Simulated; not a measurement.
Mt12+, 97 electrons, occupied as [Xe] 4f14 5d10 5f14 6s1 6p4 (not the ground configuration).

Calculated with a radial shooting solver on a logarithmic mesh with Libxc functionals: scalar-relativistic Kohn-Sham, BLYP, spin-polarised, spherical densities, finite nucleus; open shells are filled with parallel spins first (spin-orbit coupling, left out, can overturn this in heavy ions); Fermi nuclear charge, rms radius 6.02 fm (estimated from 0.836 A^(1/3) + 0.57 fm).

Energy parts (Ry):
part                        energy
total                  -87096.6195
kinetic                112669.3718
electron-nucleus      -228374.2796
Hartree                 29892.2873
exchange-correlation    -1283.9990

Orbitals (lengths in bohr, moments of r in powers of bohr; <r^-3> diverges for s and p1/2; r(max) is where P^2 peaks; r(90%) holds 90 % of the orbital's charge):
orbital  occ.  eigenvalue (Ry)  <r^-3>  r(90%)    r(max)
1s up       1        -13133.00       -  0.0196  0.005669
1s down     1        -13132.98       -  0.0196  0.005669
2s up       1        -2649.269       -  0.0685   0.03618
2s down     1        -2649.254       -  0.0685   0.03618
2p up       3        -2032.702  101800  0.0708   0.03305
2p down     3        -2032.685  101800  0.0708   0.03305
3s up       1        -714.7599       -   0.166    0.1043
3s down     1        -714.7459       -   0.166    0.1043
3p up       3        -549.5406   26490   0.182    0.1119
3p down     3        -549.5267   26480   0.182    0.1119
3d up       5        -443.1685    2421   0.173   0.09253
3d down     5        -443.1547    2421   0.173   0.09253
4s up       1        -210.8636       -   0.344    0.2310
4s down     1        -210.8423       -   0.344    0.2311
4p up       3        -157.3257    7592   0.386    0.2564
4p down     3        -157.3030    7593   0.386    0.2564
4d up       5        -116.8130   652.0   0.407    0.2590
4d down     5        -116.7885   652.1   0.407    0.2590
4f up       7        -78.32686   152.7   0.402    0.2188
4f down     7        -78.30373   152.8   0.401    0.2188
5s up       1        -63.44875       -   0.672    0.4621
5s down     1        -63.40765       -   0.672    0.4622
5p up       3        -45.74926    2125   0.778    0.5260
5p down     3        -45.70766    2126   0.777    0.5261
5d up       5        -31.17315   159.8   0.896    0.5797
5d down     5        -31.11213   160.4   0.893    0.5795
6s up       1        -21.96803       -    1.34    0.9187
6s down     0        -21.75172       -    1.34    0.9160
5f up       7        -17.69415   26.81    1.12    0.6493
5f down     7        -17.58372   27.16    1.11    0.6473
6p up       3        -16.88252   496.8    1.59     1.086
6p down     1        -16.64423   496.1    1.60     1.084

The highest occupied level is 6p down at -226.46 eV. The configuration is held as typed, so some empty levels lie below it. The electron density at the nucleus is 3.075e+07 e/bohr^3 (large components only). The density falls to 0.001 e/bohr^3 at r = 2.33 bohr. Summed over all electrons, <r^2> = 25.57 bohr^2, which gives a Langevin (diamagnetic) susceptibility term of -20.2 x 10^-6 cm^3/mol.

The run behind this took 0.69 s of wall time on one thread (processor not recorded).
